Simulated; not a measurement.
Basis sets compared for (Me2Ga-mu-SbH2)2 (C4H16Ga2Sb2). The state is a singlet with charge 0. Geometry r2SCAN-D4/def2-SVP. The program on 4 threads of Arm Neoverse V2 on a shared host; times are rough, and most runs start from earlier orbitals.

```xyz
24

Ga    0.6234   -0.3781    1.1579
C    -0.4831   -1.6294    2.2148
C     2.4355    0.2399    1.6570
Sb   -0.8994    2.1093    1.0028
Ga   -0.7373    0.2880   -1.1160
C    -2.4471   -0.7035   -1.1444
C    -0.1479    1.5810   -2.4928
Sb    1.3669   -1.7368   -1.1731
H    -0.0369   -2.6379    2.2060
H    -0.5264   -1.2881    3.2622
H    -1.5151   -1.7079    1.8388
H     2.3801    0.8044    2.6018
H     3.1103   -0.6177    1.8142
H     2.8759    0.8967    0.8916
H    -0.5956    1.4716    2.5702
H     0.6625    2.8108    0.9287
H    -2.5779   -1.1839   -2.1280
H    -3.2934   -0.0136   -0.9897
H    -2.4984   -1.4872   -0.3726
H     0.8182    2.0441   -2.2413
H    -0.8967    2.3797   -2.6233
H    -0.0371    1.0602   -3.4577
H     0.1847   -1.7981   -2.4198
H     2.2349   -0.5036   -1.9872
```

In the def2 sets Sb takes a core potential; there is no spin–orbit coupling.

Binding counts from free atoms (Ga doublet, C triplet, Sb quartet, H doublet) in the same basis, without a counterpoise term.

```tsv
level	functions	energy (Eh)	HOMO (eV)	LUMO (eV)	binding per atom (eV)	wall time
PBE-D4/def2-SVP	252	-4490.8646	-5.55	-2.02	3.34	4.7 s
PBE0-D4/def2-SVP	252	-4491.0105	-6.43	-1.46	3.31	9.5 s
```

**Question.** Estimate the rows for PBE-D4/def2-TZVP, PBE0-D4/def2-TZVP.

**Answer.** 
```csv
level,functions,energy (Eh),HOMO (eV),LUMO (eV),binding per atom (eV),wall time
PBE-D4/def2-TZVP,416,-4491.5600,-5.65,-2.18,3.33,8.5 s
PBE0-D4/def2-TZVP,416,-4491.6951,-6.49,-1.59,3.30,25 s
```
